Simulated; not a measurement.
Reactions of H₂MoO₃S (`[O]=[Mo]([OH])([OH])=[S]`).

Calculated with an electronic-structure code (gas phase, PBE0-D4/def2-TZVP geometries, no zero-point term in ΔE). CCSD(T)/CBS is the MP2 limit (def2-TZVPP, def2-QZVPP) plus CCSD(T) − MP2 in def2-TZVPP, frozen cores. This one scheme is used for every species. Elements past krypton have def2 core potentials. For Mo outer-core shells are correlated without core-valence functions, which leaves a few kJ/mol of doubt a bond. Each species was taken in one conformer, which may not be the lowest.

Problem. Order these by ΔE at CCSD(T)/CBS, lowest first. (Best estimate.)
A. `[O]=[Mo]([OH])([OH])=[S]` + `[F][Al]([SH])[SH]` → `[O]=[Mo]([OH])([F])=[S]` + `[OH][Al]([SH])[SH]`
B. `[O]=[Mo]([OH])([OH])=[S]` + H–F → `[O]=[Mo]([OH])([F])=[S]` + H₂O
C. `[O]=[Mo]([OH])([OH])=[S]` + NH₃ → `[NH2][Mo](=[O])([OH])=[S]` + H₂O
D. `[O]=[Mo]([OH])([OH])=[S]` + CH₄ → `[CH3][Mo](=[O])([OH])=[S]` + H₂O
E. `[O]=[Mo]([OH])([OH])=[S]` + HCl → `[O]=[Mo]([OH])(=[S])[Cl]` + H₂O

Solution. E (-48.4 kJ/mol), B (-23.8 kJ/mol), C (+11.6 kJ/mol), A (+24.7 kJ/mol), D (+84.5 kJ/mol).

Largest T1 diagnostic: 0.025, for `[O]=[Mo]([OH])([OH])=[S]`, so its coupled-cluster energy is less sure.

Wall-clock times of runs on species here (2 to 9 atoms): CCSD(T)/def2-QZVPP single point (5 runs), 0.75 to 10 s each on 2 threads; PBE0-D4/def2-TZVP vibrational analysis (12 runs), 0.8 s to 2.9 min each on 2 to 4 threads. They ran on various AMD EPYC, Arm Neoverse and Intel Xeon processors (where recorded). Some hosts were shared with other jobs. The program was a development build.
